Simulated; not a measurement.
Harmonic frequencies (cm⁻¹) at PBE0-D4/def2-TZVP from the program: 11, 118, 119, 127, 246, 248, 391, 444, 514, 622, 644, 657, 711, 738, 786, 987, 1129, 1159, 1211, 1254, 1437, 1440, 1445, 1487, 1493, 2151, 2153, 3004, 3045, 3056, 3087, 3130, 3137.

Task: Which molecule is it?
A. `C[N]1[AlH][CH]1[SiH3]`
B. `[SiH3][SnH]1[CH2][CH2]1`
C. `CC[Si]1(F)C=N1`
D. `C[N]1[SiH2][Al]1[CH3]`

Result: D.

Wall times of runs on species here: PBE0-D4/def2-TZVP vibrational analysis (4 runs), 2.5 to 4.5 min each. They ran on 4 threads of various AMD EPYC and Intel Xeon processors (where recorded). Some shared hosts; development build.
